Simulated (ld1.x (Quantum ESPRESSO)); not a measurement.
## What the settings do to the TM potential of At (Z = 85)

Base potential:

* Element: At (Z = 85)
* Generator: ld1.x (Quantum ESPRESSO) 7.5
* Type: norm-conserving Troullier–Martins (Kleinman–Bylander form)
* Functional: PBEsol
* Relativity: scalar-relativistic
* Frozen core: [Xe] 4f14
* Valence charge: 17
* Reference configuration: 5d10 6s2 6p5
* Partial waves: 6p (bound): rc 2.00 bohr; 5d (bound): rc 1.30 bohr; 6s (bound): rc 1.40 bohr
* Local potential: the s channel
* Core correction: none

Cutoffs, loose and tight: the cutoffs (Ry, on a coarse ladder) from which the occupation-weighted sum of valence levels, in a spherical-Bessel basis at the reference potential, stays within 10 and 1 mRy of its value at 400 Ry. They do not see the model core or the augmentation charge, which bear on the density cutoff. Test errors are all-electron minus pseudo excitation energies from the reference, over the configurations 5d10 6s2 6p4; 5d10 6s2 6p3; 5d10 6s2 6p2; 5d10 6s2 6p1; 5d10 6s1 6p5; 5d9 6s2 6p5; 5d9 6s2 6p6. A dash means not determined; rows that change the core or the reference have their own tests.

| change | outcome | cutoff, loose | cutoff, tight | bound ghosts | largest test error (meV) |
| --- | --- | --- | --- | --- | --- |
| base | generated | 100 Ry | 180 Ry | none | -131 |
| wave 5d (bound): rc 1.30 bohr becomes 5d (bound): rc 0.84 bohr | generated | 300 Ry | over 300 Ry | none | -137 |
| wave 5d (bound): rc 1.30 bohr becomes 5d (bound): rc 1.16 bohr | generated | 110 Ry | 180 Ry | none | -128 |
| wave 5d (bound): rc 1.30 bohr becomes 5d (bound): rc 1.46 bohr | generated | 90 Ry | 180 Ry | none | -134 |
| wave 5d (bound): rc 1.30 bohr becomes 5d (bound): rc 1.58 bohr | generated | 80 Ry | 180 Ry | none | -135 |
| wave 5d (bound): rc 1.30 bohr becomes 5d (bound): rc 1.78 bohr | generated | 90 Ry | 180 Ry | none | -127 |
| wave 5d (bound): rc 1.30 bohr becomes 5d (bound): rc 1.92 bohr | generated | 90 Ry | 180 Ry | none | -112 |

What comes out with this change to the base: wave 5d (bound): rc 1.30 bohr becomes 5d (bound): rc 1.00 bohr?

outcome: generated; cutoff, loose: 110 Ry; cutoff, tight: 200 Ry; bound ghosts: none; largest test error (meV): -128.

Reading the sweep of the d radius (base included, trends over the rows without a ghost): The loose cutoff is not monotonic: lowest 80 Ry at 1.58 bohr, highest 300 Ry at 0.84 bohr. The median size of the test errors (rows with all tests solved) is not monotonic: lowest 5.3 meV at 1.92 bohr, highest 7.0 meV at 0.84 bohr.

Cost: 8 timed runs behind this took 4.2 to 4.7 s of wall time each (median 4.6 s), on one thread (processor not recorded).
